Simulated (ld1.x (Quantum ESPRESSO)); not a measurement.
Pseudopotential generation for niobium (Nb): ultrasoft, PBEsol, fully relativistic.

Input for ld1.x (Quantum ESPRESSO) 7.5:

```
&input
   title='Nb', zed=41., rel=2, dft='PBESOL', iswitch=3,
   config='[Kr] 4d2 4f-2 5s0 5p0', rel_dist='average',
   nld=7, rlderiv=3.20, eminld=-7.0, emaxld=5.0, deld=0.02
 /
 &inputp
   pseudotype=3, tm=.true., lloc=-1, rcloc=2.80,
   nlcc=.false.,
   which_augfun='PSQ', rmatch_augfun_nc=.true.,
   file_pseudopw='Nb.UPF', file_wfcaegen='ae.wfc', file_wfcncgen='nc.wfc', file_beta='beta', file_chi='chi', file_wfcusgen='us.wfc'
 /
7
5S  1  0   0.00   0.00  2.45  2.95  0.0
5S  1  0   0.00  -1.50  2.45  2.95  0.0
4P  2  1   6.00   0.00  1.75  2.10  0.0
5P  3  1   0.00   0.00  1.75  2.10  0.0
4D  3  2   2.00   0.00  2.35  2.55  0.0
4D  3  2   0.00  -1.25  2.35  2.55  0.0
4F  4  3  -2.00   0.05  2.45  2.90  0.0
 &test
   configts(1)='4p6 4d2 5s0 5p0'
 /
```

Command:

```bash
ld1.x < Nb.in > Nb.out
```

Output (shortened: banner, matrices, multipoles, cross overlaps and the repeated all-electron block are left out):

```
[... start of the log left out ...]
     Wfc 5P LC norm =  0.99995344 SC norm =  0.00004610 missing  0.00000046

     Wfc 5P LC norm =  0.99995461 SC norm =  0.00004145 missing  0.00000394

     Wfc 4D LC norm =  0.99987370 SC norm =  0.00012625 missing  0.00000005

     Wfc 4D LC norm =  0.99987522 SC norm =  0.00012426 missing  0.00000051
      Wfc-us  5S rcutus= 2.964  Estimated cut-off energy=     5.44 Ry
      Wfc-us  5S rcutus= 2.964  Estimated cut-off energy=     6.14 Ry
      Wfc-us  4P rcutus= 2.088  Estimated cut-off energy=    19.79 Ry
      Wfc-us  4P rcutus= 2.088  Estimated cut-off energy=    19.70 Ry
      Wfc-us  5P rcutus= 2.088  Estimated cut-off energy=    37.36 Ry
      Wfc-us  5P rcutus= 2.088  Estimated cut-off energy=    37.12 Ry
      Wfc-us  4D rcutus= 2.551  Estimated cut-off energy=    18.36 Ry
      Wfc-us  4D rcutus= 2.551  Estimated cut-off energy=    18.34 Ry
      Wfc-us  4D rcutus= 2.551  Estimated cut-off energy=    31.02 Ry
      Wfc-us  4D rcutus= 2.551  Estimated cut-off energy=    30.84 Ry
      Wfc-us  4F rcutus= 2.890  Estimated cut-off energy=    20.13 Ry
      Wfc-us  4F rcutus= 2.890  Estimated cut-off energy=    20.13 Ry

      Problem with multipole 11  3: 11  3 l3=  4      0.0000114
      Problem with multipole 11  3: 11  3 l3=  6      0.0000670
      Problem with multipole 11  3: 12  3 l3=  4      0.0000124
      Problem with multipole 11  3: 12  3 l3=  6      0.0000725
      Problem with multipole 12  3: 12  3 l3=  4      0.0000106
      Problem with multipole 12  3: 12  3 l3=  6      0.0000624

     Q pseudized with Bessel functions
     Expected ecutrho=     142.9366 due to l1=  1   l2=  2

 %%%%%%%%%%%%%%%%%%%%%%%%%%%%%%%%%%%%%%%%%%%%%%%%%%%%%%%%%%%%%%%%%%%%%%%%%%%%%%
     Error in routine chargeps (1):
     negative rho
 %%%%%%%%%%%%%%%%%%%%%%%%%%%%%%%%%%%%%%%%%%%%%%%%%%%%%%%%%%%%%%%%%%%%%%%%%%%%%%

     stopping ...
```

The run stopped because the spherical valence density built from the smooth waves and the augmentation charge turned negative at some radius.

The run took about 0.18 s on one core of a shared server CPU.
